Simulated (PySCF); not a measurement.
A PySCF script (with the pyscf-properties extension) for the NMR shieldings of `InChI=1S/C5H13BrOSi/c1-3-7-5-8(6)4-2/h8H,3-5H2,1-2H3/t8-/m1/s1`, on a GFN2-xTB geometry:

```python
import basis_set_exchange as bse
import numpy as np
from pyscf import gto, dft
from pyscf.prop import nmr

atoms = """
C     3.268016   -0.456078    0.335180
C     2.567238    0.271672   -0.808927
O     1.158678    0.255990   -0.723070
C     0.611512    1.050703    0.309881
Si   -1.254335    1.049720   -0.039899
Br   -2.183596    2.283736    1.572854
C    -2.003539   -0.689815    0.055338
C    -3.522291   -0.694211   -0.096081
H     3.126646    0.066315    1.278836
H     2.875191   -1.465897    0.429505
H     4.333175   -0.509444    0.128528
H     2.791000   -0.223483   -1.757981
H     2.920830    1.313067   -0.861531
H     0.854848    0.642666    1.299739
H     1.026294    2.068064    0.271413
H    -1.561654    1.761784   -1.276236
H    -1.557158   -1.307861   -0.725510
H    -1.740646   -1.157917    1.008456
H    -3.818139   -0.259645   -1.048680
H    -3.909626   -1.710146   -0.051090
H    -3.991363   -0.117574    0.698805
"""
names = dict.fromkeys(["C", "O", "Si", "Br", "H"], "pcSseg-1")
basis = {el: gto.basis.parse(bse.get_basis(n, elements=[el], fmt="nwchem")) for el, n in names.items()}
mol = gto.M(atom=atoms, basis=basis, charge=0, verbose=0)
mf = dft.RKS(mol, xc="PBE0")
mf.grids.level = 2
mf.grids.alignment = dft.numint.BLKSIZE   # the property module wants whole blocks of grid points
mf.conv_tol = 1e-9
mf.kernel()

calc = nmr.RKS(mf)   # GIAO
C = mf.mo_coeff
Co = C[:, mf.mo_occ > 0]
resp = mf.gen_response(singlet=True, hermi=2)
def vind(x):   # induced exchange potential for any number of trial vectors
    d = np.einsum("pi,xij,qj->xpq", C, 2 * x.reshape(-1, C.shape[1], Co.shape[1]), Co, optimize=True)
    return np.einsum("xpq,pi,qj->xij", resp(d - d.transpose(0, 2, 1)), C, Co, optimize=True).ravel()
mo1, _ = nmr.rhf.solve_mo1(calc, with_cphf=vind)
sigma = calc.kernel(mo1)
for i, s in enumerate(sigma):   # ppm
    w = np.linalg.eigvalsh((s + s.T) / 2)
    print("%2d %-2s iso %8.1f  s11 %8.1f  s22 %8.1f  s33 %8.1f" % (i, mol.atom_pure_symbol(i), w.mean(), *w))
```

Q: Give the expected output.

A: 
```
 0 C  iso    172.6  s11    152.7  s22    177.8  s33    187.3
 1 C  iso    113.6  s11     80.3  s22     92.3  s33    168.1
 2 O  iso    310.6  s11    276.5  s22    308.8  s33    346.4
 3 C  iso    122.4  s11     82.4  s22    106.4  s33    178.4
 4 Si iso    340.2  s11    296.7  s22    344.4  s33    379.4
 5 Br iso   2773.1  s11   2676.7  s22   2732.9  s33   2909.6
 6 C  iso    174.5  s11    169.9  s22    175.4  s33    178.3
 7 C  iso    177.6  s11    171.2  s22    173.5  s33    188.0
 8 H  iso     29.9  s11     25.3  s22     30.4  s33     34.0
 9 H  iso     30.7  s11     26.7  s22     29.1  s33     36.3
10 H  iso     30.9  s11     27.0  s22     27.6  s33     38.2
11 H  iso     27.6  s11     22.0  s22     27.2  s33     33.5
12 H  iso     28.3  s11     23.0  s22     28.6  s33     33.2
13 H  iso     27.9  s11     23.0  s22     28.7  s33     32.1
14 H  iso     28.7  s11     24.6  s22     29.0  s33     32.4
15 H  iso     26.5  s11     22.7  s22     24.7  s33     32.1
16 H  iso     30.4  s11     24.3  s22     30.2  s33     36.8
17 H  iso     30.8  s11     26.5  s22     29.7  s33     36.3
18 H  iso     30.8  s11     26.4  s22     28.5  s33     37.6
19 H  iso     30.3  s11     24.9  s22     27.5  s33     38.6
20 H  iso     30.2  s11     24.1  s22     31.7  s33     35.0
```

These numbers come from an equivalent density-fitted implementation of the same equations, which agrees with the script to about 0.01 ppm for H and up to a few tenths of a ppm for heavy atoms, so last digits may differ.

Relativistic effects, spin–orbit coupling among them, are left out; they matter for Br and for the light atoms bonded to it.

Size and cost of the density-fitted run: 232 basis functions, 58 s wall time on 1 thread of an Arm Neoverse V1, shared host; peak memory 1.1 GiB.
